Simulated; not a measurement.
Bk XLII, configuration [Kr] 4d10 4f10 (the NIST ground configuration). All-electron calculation, scalar-relativistic Kohn-Sham, LB94 model potential, spin-polarised, spherical densities, finite nucleus; open shells are filled with parallel spins first (spin-orbit coupling, left out, can overturn this in heavy ions); Fermi nuclear charge, rms radius 5.82 fm (estimated from 0.836 A^(1/3) + 0.57 fm). Program: a radial shooting solver on a logarithmic mesh with Libxc functionals.

Normalised radial functions P(r) = r R(r), r in bohr:

```
   r/bohr * 4s down, o 4p down (the largest magnitude, 2.23, reaches the edge; | marks zero, & curves that meet)
 0.001717                             o     *
   0.0022                             |o    *
 0.002797                             |o     *
 0.003556                             |o     *
 0.004521                             | o     *
 0.005747                             | o    *
 0.007306                             |  o   *
 0.009287                             |    &
  0.01181                             | *   o
  0.01501                            *|       o
  0.01908                        *    |         o
  0.02445                    *        |          o
  0.03108                  *          |          o
  0.03951                   *         |       o
  0.05023                        *    |  o
  0.06386                         o   |  *
  0.08118                 o           |           *
   0.1032             o               |               *
   0.1312                 o           |          *
   0.1668                         *   o
    0.212         *                   |              o
   0.2695  *                          |                        o
   0.3454      *                      |                       o
   0.4391                 *           |              o
   0.5582                         *   |     o
   0.7096                            *| o
    0.902                             &
```

4s down: eigenvalue -3170.5 eV, 3 radial nodes at r = 0.0140, 0.0590, 0.158 bohr, <r> = 0.288 bohr, 90 % of the charge inside 0.410 bohr. 4p down: eigenvalue -2738.8 eV, 2 radial nodes at r = 0.0562, 0.166 bohr, <r> = 0.309 bohr, 90 % of the charge inside 0.444 bohr.

The run behind this took 0.27 s of wall time on one thread (processor not recorded).
